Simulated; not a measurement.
Values are calculated unless marked as measured or tabulated.
Polarisability of the sulfur ion S6+, [Ne], at imaginary frequency. Code: a radial shooting solver on a logarithmic mesh with Libxc functionals. Model: scalar-relativistic Kohn-Sham, exchange-only LDA, spin-unpolarised, spherical densities, finite nucleus; Fermi nuclear charge, rms radius 3.2611 fm. Response by self-consistent Sternheimer equations with the Hartree and adiabatic exchange-only LDA kernel, the relativistic mass of each level held fixed and spin-orbit coupling left out.

w (hartree)  alpha1(iw) (bohr^3)  alpha2(iw) (bohr^5)
0.00266                  0.07531              0.03222
0.0143                   0.07531              0.03222
0.0360                   0.07531              0.03222
0.0697                   0.07531              0.03222
0.118                    0.07530              0.03221
0.186                    0.07528              0.03220
0.280                    0.07523              0.03219
0.413                    0.07513              0.03215
0.605                    0.07492              0.03207
0.892                    0.07447              0.03190
1.35                     0.07342              0.03151
2.12                     0.07083              0.03054
3.59                     0.06394              0.02791
6.94                     0.04632              0.02090
17.5                     0.01704             0.008052

Static values: alpha1 = 0.07531 bohr^3 (0.01116 angstrom^3; uncoupled 0.08328), alpha2 = 0.03222 bohr^5, alpha3 = 0.02214 bohr^7. C6 = 0.03844, C8 = 0.08522, triple-dipole C9 = 0.002116 atomic units. One-pole (London) frequency 4 C6 / (3 alpha1^2) = 9.036 hartree, against 9.397 for minus the highest occupied eigenvalue.

Cost: the run behind this took 0.12 s on one thread (processor not recorded).
